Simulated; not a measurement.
**One reagent, a row of partners**

Four-centre ligand exchange: CH₆SSi ([CH3][SiH2][SH]) meets different reagents, and the same bond of it breaks. Each row is one chosen step, not always the lowest open to these reactants.

Gas-phase electronic energies, without zero-point energy, by CCSD(T) at an estimated basis limit (MP2 extrapolated from triple and quadruple zeta, plus CCSD(T) − MP2 in triple zeta); the program, def2-TZVPP and QZVPP, frozen cores, on PBE0-D4/def2-TZVP structures. Extrapolation: Hartree–Fock as exp(−7.88 √X), correlation as X^−2.97. All energies, in eV, count from the separated reactants, without counterpoise correction; the start and end structures are the complexes reached by relaxing down from the saddle, and deeper ones may exist. Brackets give SMILES, or, where every atom is bracketed, only which atoms are joined. Steps whose reference was doubtful or whose search ended elsewhere are left out.

| reactants | products | broken | formed | start structure | saddle | end structure |
| --- | --- | --- | --- | --- | --- | --- |
| CH₆SSi ([CH3][SiH2][SH]) + HF | CH₅FSi ([CH3][SiH2][F]) + H₂S | F–H, S–Si | F–Si, H–S | -0.228 | 1.194 | -0.883 |
| CH₆SSi ([CH3][SiH2][SH]) + NH₃ | CH₇NSi ([CH3][SiH2][NH2]) + H₂S | H–N, S–Si | H–S, N–Si | -0.140 | ? | 0.007 |
| CH₆SSi ([CH3][SiH2][SH]) + H₂ | CH₆Si ([CH3][SiH3]) + H₂S | H–H, S–Si | H–S, H–Si | -0.024 | 2.577 | 0.374 |

(1) What is the height of the saddle for CH₆SSi ([CH3][SiH2][SH]) + NH₃? (To be estimated.)

T1 diagnostic: at most 0.013.

For scale, one of the runs: CCSD(T)/def2-TZVPP, 272 basis functions, launched by `dft run in.yaml --threads 8 --pin off --events-out ev --progress --plain --max-ram 19148MiB`. The run took 26 s on 8 CPU threads of an AMD EPYC 9R45 (shared host), with 6.9 GiB of host memory at its peak.

Results:

(1) By the calculation: 0.937 eV relative to the separated reactants, the lowest of the series; above its start structure the barrier is 0.937 − (-0.140) ≈ 1.077 eV.
